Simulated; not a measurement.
Cr IV, configuration [Ar] 3d2 4s1 (not the ground configuration).

Calculated with a radial shooting solver on a logarithmic mesh with Libxc functionals: Dirac Kohn-Sham, PBE, spin-unpolarised, spherical densities, finite nucleus; open shells fill j = l - 1/2 first; Fermi nuclear charge, rms radius 3.6452 fm.

Energy parts (eV):
| part | energy |
|---|---|
| total | -28520.902 |
| kinetic | 28860.404 |
| electron-nucleus | -67131.075 |
| Hartree | 11033.492 |
| exchange-correlation | -1283.723 |

Orbitals (lengths in bohr, moments of r in powers of bohr; r(max) is where P^2 peaks):
1s1/2: occ. 2; eigenvalue (eV) -5928.042; r(max) 0.04160; small-component weight 7.42e-03
2s1/2: occ. 2; eigenvalue (eV) -717.3071; r(max) 0.2436; small-component weight 1.33e-03
2p1/2: occ. 2; eigenvalue (eV) -616.4625; r(max) 0.1962; small-component weight 1.31e-03
2p3/2: occ. 4; eigenvalue (eV) -607.8268; r(max) 0.1986; small-component weight 1.29e-03
3s1/2: occ. 2; eigenvalue (eV) -120.4920; r(max) 0.7686; small-component weight 2.96e-04
3p1/2: occ. 2; eigenvalue (eV) -91.9898; r(max) 0.7800; small-component weight 2.64e-04
3p3/2: occ. 4; eigenvalue (eV) -90.8777; r(max) 0.7863; small-component weight 2.61e-04
3d3/2: occ. 2; eigenvalue (eV) -46.0883; r(max) 0.7684; small-component weight 1.84e-04
3d5/2: occ. 0; eigenvalue (eV) -45.9653; r(max) 0.7702; small-component weight 1.84e-04
4s1/2: occ. 1; eigenvalue (eV) -31.6003; r(max) 2.119; small-component weight 6.04e-05
4p1/2: occ. 0; eigenvalue (eV) -25.0274; r(max) 2.373; small-component weight 4.96e-05
4p3/2: occ. 0; eigenvalue (eV) -24.8756; r(max) 2.388; small-component weight 4.92e-05
4d3/2: occ. 0; eigenvalue (eV) -15.7519; r(max) 3.129; small-component weight 3.35e-05
4d5/2: occ. 0; eigenvalue (eV) -15.7358; r(max) 3.133; small-component weight 3.34e-05

The highest occupied level is 4s1/2 at -31.600 eV. The configuration is held as typed, so some empty levels lie below it. The electron density at the nucleus is 1.145e+04 e/bohr^3. Summed over all electrons, <r^2> = 17.29 bohr^2, which gives a Langevin (diamagnetic) susceptibility term of -13.7 x 10^-6 cm^3/mol. The density falls to 0.001 e/bohr^3 at r = 3.50 bohr.

Timing: the calculation behind this took 0.13 s (wall time) on one thread (processor not recorded).
